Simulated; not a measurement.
Values are calculated unless marked as measured or tabulated.
Al+, 12 electrons, occupied as [Ne] 3s2. Code: a radial shooting solver on a logarithmic mesh with Libxc functionals. Model: non-relativistic Kohn-Sham, SOGGA, spin-polarised, spherical densities, point nucleus.

Radial electron density D(r) = 4 pi r^2 rho(r):

r (bohr),D(r) (e/bohr)
0.003851,0.2363
0.004377,0.3011
0.004934,0.3772
0.005608,0.4788
0.006323,0.5974
0.007187,0.7546
0.008103,0.9367
0.00921,1.176
0.01047,1.470
0.0118,1.805
0.01341,2.236
0.01512,2.719
0.01719,3.329
0.01938,3.998
0.02203,4.823
0.02503,5.764
0.02823,6.747
0.03208,7.890
0.03617,9.027
0.04111,10.27
0.04635,11.42
0.05268,12.55
0.05987,13.50
0.06751,14.15
0.07673,14.52
0.08651,14.49
0.09832,14.05
0.1109,13.29
0.126,12.19
0.1432,10.95
0.1615,9.851
0.1835,8.959
0.2069,8.543
0.2352,8.643
0.2651,9.227
0.3013,10.22
0.3425,11.34
0.3862,12.21
0.4389,12.66
0.4948,12.46
0.5624,11.53
0.6341,10.08
0.7207,8.150
0.8191,6.116
0.9236,4.380
1.05,2.912
1.184,1.970
1.345,1.395
1.517,1.158
1.724,1.085
1.959,1.059
2.209,0.9950
2.511,0.8512
2.831,0.6612
3.217,0.4449
3.627,0.2709
4.123,0.1392
4.686,0.06122
5.283,0.02406
6.004,0.007300
6.77,0.001948
7.694,0.0003751

D(r) has 2 maxima, at r = 0.0811, 0.450 bohr, and minima at 0.215 bohr, inside which lie 2.20 electrons.

Time and hardware: the calculation behind this took 0.1 s of wall time on one thread of Arm Neoverse V2. The host was shared with other jobs, which can slow a run.
